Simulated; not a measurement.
The numbers below are computed, except where a source is named.
Neutral meitnerium, configuration [Rn] 5f14 6d7 7s1 7d1 (a chosen configuration; the ground configuration is not known).

Level of theory: scalar-relativistic Kohn-Sham, PBE, spin-polarised, spherical densities, point nucleus; open shells are filled with parallel spins first (spin-orbit coupling, left out, can overturn this in heavy ions) (a radial shooting solver on a logarithmic mesh with Libxc functionals).

Energy parts (hartree):
| part | energy |
|---|---|
| total | -43701.9779 |
| kinetic | 57367.6431 |
| electron-nucleus | -116080.5570 |
| Hartree | 15660.0915 |
| exchange-correlation | -649.1555 |

Orbitals (lengths in bohr, moments of r in powers of bohr; r(90%) holds 90 % of the orbital's charge):
| orbital | occ. | eigenvalue (hartree) | <r^4> | r(90%) | <r^2> |
|---|---|---|---|---|---|
| 1s up | 1 | -6601.842 | 7.250e-08 | 0.0195 | 0.0001529 |
| 1s down | 1 | -6601.841 | 7.250e-08 | 0.0195 | 0.0001529 |
| 2s up | 1 | -1326.350 | 9.008e-06 | 0.0681 | 0.002235 |
| 2s down | 1 | -1326.346 | 9.007e-06 | 0.0681 | 0.002235 |
| 2p up | 3 | -1008.893 | 0.00001058 | 0.0709 | 0.002286 |
| 2p down | 3 | -1008.889 | 0.00001058 | 0.0709 | 0.002286 |
| 3s up | 1 | -352.5094 | 0.0003206 | 0.166 | 0.01452 |
| 3s down | 1 | -352.5079 | 0.0003206 | 0.166 | 0.01452 |
| 3p up | 3 | -267.6370 | 0.0004642 | 0.182 | 0.01721 |
| 3p down | 3 | -267.6356 | 0.0004642 | 0.182 | 0.01721 |
| 3d up | 5 | -214.4627 | 0.0003717 | 0.173 | 0.01464 |
| 3d down | 5 | -214.4602 | 0.0003717 | 0.173 | 0.01464 |
| 4s up | 1 | -99.06022 | 0.006035 | 0.343 | 0.06509 |
| 4s down | 1 | -99.05723 | 0.006035 | 0.343 | 0.06509 |
| 4p up | 3 | -71.63980 | 0.009647 | 0.386 | 0.08173 |
| 4p down | 3 | -71.63706 | 0.009646 | 0.386 | 0.08173 |
| 4d up | 5 | -51.38877 | 0.01175 | 0.408 | 0.08815 |
| 4d down | 5 | -51.38553 | 0.01175 | 0.408 | 0.08814 |
| 4f up | 7 | -32.15262 | 0.01092 | 0.402 | 0.08041 |
| 4f down | 7 | -32.14952 | 0.01092 | 0.402 | 0.08041 |
| 5s up | 1 | -24.96613 | 0.08975 | 0.671 | 0.2544 |
| 5s down | 1 | -24.95922 | 0.08976 | 0.671 | 0.2544 |
| 5p up | 3 | -15.95077 | 0.1634 | 0.780 | 0.3405 |
| 5p down | 3 | -15.94468 | 0.1634 | 0.780 | 0.3405 |
| 5d up | 5 | -8.68891 | 0.2889 | 0.902 | 0.4429 |
| 5d down | 5 | -8.68273 | 0.2882 | 0.901 | 0.4425 |
| 5f up | 7 | -2.03403 | 0.8796 | 1.18 | 0.7083 |
| 5f down | 7 | -2.02087 | 0.8547 | 1.18 | 0.7012 |
| 6s up | 1 | -4.36425 | 1.736 | 1.41 | 1.108 |
| 6s down | 1 | -4.33759 | 1.705 | 1.40 | 1.100 |
| 6p up | 3 | -2.07849 | 4.719 | 1.81 | 1.791 |
| 6p down | 3 | -2.02468 | 4.573 | 1.79 | 1.764 |
| 6d up | 5 | -0.43752 | 31.12 | 2.90 | 4.225 |
| 6d down | 2 | -0.35620 | 34.22 | 2.95 | 4.329 |
| 7s up | 1 | -0.50132 | 77.11 | 3.65 | 7.156 |
| 7s down | 0 | -0.42245 | 89.39 | 3.79 | 7.600 |
| 7d up | 1 | -0.02941 | 20100 | 14.7 | 114.4 |

The highest occupied level is 7d up at -0.800 eV. The configuration is held as typed, so some empty levels lie below it. Spin moment in Bohr magnetons: 5. Summed over all electrons, <r^2> = 184.0 bohr^2, which gives a Langevin (diamagnetic) susceptibility term of -146 x 10^-6 cm^3/mol.

Time and hardware: the calculation behind this took 0.63 s (wall time) on one thread (processor not recorded).
